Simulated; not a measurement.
All-electron atom: Po in [Hg] 6p4.

All-electron calculation, Dirac Kohn-Sham, LDA (Slater exchange, Perdew-Wang correlation), spin-unpolarised, spherical densities, point nucleus; open shells fill j = l - 1/2 first. Program: a radial shooting solver on a logarithmic mesh with Libxc functionals.

Energy parts (eV):
part                       energy
total                  -605072.92
kinetic                 711015.48
electron-nucleus      -1537388.32
Hartree                 232055.10
exchange-correlation    -10755.19

Orbitals (lengths in bohr, moments of r in powers of bohr; <r^-3> diverges for s and p1/2):
orbital,occ.,eigenvalue (eV),<1/r>,<r^-3>
1s1/2,2,-93041.78,105.3,-
2s1/2,2,-16777.51,26.14,-
2p1/2,2,-16129.32,26.07,-
2p3/2,4,-13674.87,20.52,25460
3s1/2,2,-4070.373,9.572,-
3p1/2,2,-3776.964,9.480,-
3p3/2,4,-3225.608,8.021,6069
3d3/2,4,-2745.644,7.925,1069
3d5/2,6,-2629.160,7.606,863.3
4s1/2,2,-945.2178,4.077,-
4p1/2,2,-817.1687,3.967,-
4p3/2,4,-680.1220,3.460,1516
4d3/2,4,-472.0411,3.269,244.2
4d5/2,6,-446.4741,3.156,192.3
4f5/2,6,-175.5227,2.836,43.55
5s1/2,2,-170.9013,1.724,-
4f7/2,8,-169.5408,2.794,41.17
5p1/2,2,-125.6779,1.604,-
5p3/2,4,-98.2798,1.417,299.1
5d3/2,4,-34.6995,1.143,33.88
5d5/2,6,-31.2420,1.100,25.99
6s1/2,2,-16.7179,0.6293,-
6p1/2,2,-7.3483,0.5046,-
6p3/2,2,-4.9276,0.4285,24.37
7s1/2,0,-0.6585,0.1796,-

The highest occupied level is 6p3/2 at -4.928 eV. For comparison, the ionisation energy in NIST's Atomic Spectra Database is 8.418 eV (measured). In exact Kohn-Sham theory the highest level is minus the ionisation energy, but local and semilocal functionals leave it too shallow, through self-interaction and a potential that decays too fast; potentials with the right tail come closer. Summed over all electrons, <r^2> = 75.31 bohr^2, which gives a Langevin (diamagnetic) susceptibility term of -59.6 x 10^-6 cm^3/mol. The density falls to 0.001 e/bohr^3 at r = 4.70 bohr.

Beside tabulated values, note that spin-unpolarised runs miss the spin-polarisation part of the exchange energy of open shells.

The run behind this took 0.23 s of wall time on one thread (processor not recorded).
